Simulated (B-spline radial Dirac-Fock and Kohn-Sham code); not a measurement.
# Core and valence levels of Fr³⁶⁺

System: the Fr³⁶⁺ ion, 1s2 2s2 2p6 3s2 3p6 3d10 4s2 4p6 4d10 4f5; nuclear rms radius 5.6951 fm (A = 223).

The run's input, task.json:

```json
{"items": [{
  "Z": 87,
  "q": 36,
  "cfg": [[1, 0, 2], [2, 0, 2], [2, 1, 6], [3, 0, 2], [3, 1, 6], [3, 2, 10], [4, 0, 2], [4, 1, 6], [4, 2, 10], [4, 3, 5]],
  "A": 223,
  "rrms": 5.6951,
  "do": ["binding"]
}]}
```

Run with: `python xray_run.py task.json out`

Method: Dirac-Fock energy differences between relaxed states, corrected for Breit and QED terms. Computed with a radial atomic solver. Correlation energy is missing from these numbers. Energies are counted from the vacuum level.

All terms are in eV, carry their sign (relaxation lowers the binding energy) and add up to the binding energy; ⟨r⟩ is the mean radius of the orbital in the initial state.

| subshell | −ε (Koopmans) | relaxation | Breit | QED | binding energy | ⟨r⟩ (bohr) |
| --- | --- | --- | --- | --- | --- | --- |
| 1s | 103210.1 | -76.38 | -395.75 | -210.17 | 102527.8 | 0.015 |
| 2s | 20158.2 | -37.02 | -48.37 | -33.57 | 20039.3 | 0.061 |
| 2p1/2 | 19423.8 | -42.32 | -79.59 | -1.81 | 19300.0 | 0.050 |
| 2p3/2 | 16510.7 | -37.36 | -44.69 | -4.12 | 16424.6 | 0.060 |
| 3s | 6064.1 | -13.69 | -9.86 | -7.97 | 6032.6 | 0.159 |
| 3p1/2 | 5734.2 | -14.90 | -16.30 | -0.67 | 5702.4 | 0.150 |
| 3p3/2 | 5059.6 | -12.82 | -8.73 | -1.11 | 5036.9 | 0.167 |
| 3d3/2 | 4534.5 | -15.59 | -7.38 | 0.55 | 4512.0 | 0.144 |
| 3d5/2 | 4395.1 | -14.84 | -4.99 | 0.19 | 4375.5 | 0.149 |
| 4s | 2423.0 | -2.65 | -2.76 | -2.30 | 2415.3 | 0.336 |
| 4p1/2 | 2274.4 | -2.78 | -4.45 | -0.18 | 2267.0 | 0.334 |
| 4p3/2 | 2081.3 | -2.24 | -2.29 | -0.32 | 2076.5 | 0.362 |
| 4d3/2 | 1841.2 | -2.48 | -1.77 | 0.14 | 1837.1 | 0.354 |
| 4d5/2 | 1803.0 | -2.28 | -1.12 | 0.05 | 1799.6 | 0.363 |
| 4f | 1513.0 | -2.75 | -0.21 | 0.11 | 1510.1 | 0.342 |

For the deepest level, K (1s), the Breit terms make up -0.386 % of the binding energy, QED -0.205 % and orbital relaxation -0.074 %.

Spin-orbit splittings: 2p 2875.5 eV, 3p 665.4 eV, 3d 136.6 eV, 4p 190.5 eV, 4d 37.42 eV.

Going to the tabulated ground configuration of the next ion removes an electron from N6,7 (4f), computed at 1510.1 eV. NIST lists 1530 ± 80 eV as the ionisation energy of this species (theoretical), +19.90 eV from the computed value, within the stated uncertainty.
